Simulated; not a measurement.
Reactions of C₂H₅AlFN, SMILES `C=C(F)[NH][AlH2]`.

Calculated with an electronic-structure code (gas phase, PBE0-D4/def2-TZVP geometries, no zero-point term in ΔE). CCSD(T)/CBS is the MP2 limit (def2-TZVPP, def2-QZVPP) plus CCSD(T) − MP2 in def2-TZVPP, frozen cores. This one scheme is used for every species. Double bonds are as drawn, so ΔE can hold a change between cis and trans. DFT in def2-TZVPP. B3LYP here is the variant with VWN-RPA as its local correlation; programs differ in this. Elements past krypton have def2 core potentials. For Ge, I, Se outer-core shells are correlated without core-valence functions, which leaves a few kJ/mol of doubt a bond. Scalar relativity is left out up to krypton. Each species was taken in one conformer, which may not be the lowest.

```json
{"reaction": "`C=C(F)[NH][AlH2]` + `C[BH][GeH3]` → `[AlH2][BH][GeH3]` + `C=C(F)NC`", "B3LYP-D4 (kcal/mol)": "49.5", "PBE0-D4 (kcal/mol)": "47.3", "MP2/CBS(def2) (kcal/mol)": "52.4"}
{"reaction": "`C=C(F)[NH][AlH2]` + `CCN(C)C` → `CN(C)[CH2][AlH2]` + `C=C(F)NC`", "B3LYP-D4 (kcal/mol)": "37.6", "PBE0-D4 (kcal/mol)": "36.6", "MP2/CBS(def2) (kcal/mol)": "39.5"}
{"reaction": "`C=C(F)[NH][AlH2]` + HI → `C=C(F)I` + `[NH2][AlH2]`", "B3LYP-D4 (kcal/mol)": "8.9", "PBE0-D4 (kcal/mol)": "9.8", "MP2/CBS(def2) (kcal/mol)": "5.5"}
{"reaction": "`C=C(F)[NH][AlH2]` + HCl → `C=C(F)Cl` + `[NH2][AlH2]`", "B3LYP-D4 (kcal/mol)": "10.0", "PBE0-D4 (kcal/mol)": "10.1", "MP2/CBS(def2) (kcal/mol)": "8.8"}
{"reaction": "`C=C(F)[NH][AlH2]` + `C/N=C\\[Se]C` → `C/N=C\\[Se][AlH2]` + `C=C(F)NC`", "B3LYP-D4 (kcal/mol)": "5.8", "PBE0-D4 (kcal/mol)": "3.9", "MP2/CBS(def2) (kcal/mol)": "6.4"}
```

Q: Give the CCSD(T)/CBS values in the same order. (Estimate.)

A: the program gave: 49.3, 38.6, 6.6, 9.1, 5.6 kcal/mol.

Largest T1 diagnostic: 0.013, for `[AlH2][BH][GeH3]`.

Wall times of runs on species here (2 to 16 atoms): PBE0-D4/def2-TZVPP single point (13 runs), 0.2 to 9 s each on 2 to 4 threads; PBE0-D4/def2-TZVP vibrational analysis (10 runs), 1.5 s to 5.3 min each on 2 to 4 threads, plus one NVIDIA H100 GPU for one of the runs. They ran on various AMD EPYC, Arm Neoverse and Intel Xeon processors (where recorded). Some hosts and some GPUs were shared, so the times are rough. The program was a development build.
